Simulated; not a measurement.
Trend from Rf+ to Hs+: ionisation energy by Delta-SCF between NIST ground configurations, and size. All-electron calculation, Dirac Kohn-Sham, PBE, spin-unpolarised, spherical densities, point nucleus; open shells fill j = l - 1/2 first. Program: a radial shooting solver on a logarithmic mesh with Libxc functionals.

| species | configuration | IE (eV) | NIST (eV) | kind | r at 0.001 e/bohr^3 (bohr) |
|---|---|---|---|---|---|
| Rf+ | [Rn] 5f14 6d1 7s2 | 14.343 | 14.35 | theory | 4.55 |
| Db+ | [Rn] 5f14 6d2 7s2 | 16.831 | 14 | theory | 4.50 |
| Sg+ | [Rn] 5f14 6d3 7s2 | 17.727 | 17.1 | semi-emp. | 4.43 |
| Bh+ | [Rn] 5f14 6d4 7s2 | 18.575 | 17.5 | semi-emp. | 4.36 |
| Hs+ | [Rn] 5f14 6d5 7s2 | 19.530 | 18.2 | semi-emp. | 4.30 |

Reference values: NIST Atomic Spectra Database (exp. = measured, semi-emp. = semi-empirical, theory = theoretical value adopted there). Spin polarisation and multiplet splitting are left out, so open shells lie too high by an amount that depends on their filling.

Beside tabulated values, note that spin-unpolarised runs miss the spin-polarisation part of the exchange energy of open shells.

Cost: 10 timed runs behind this needed 0.22 to 0.25 s of wall time each (median 0.23 s), on one thread (processor not recorded).
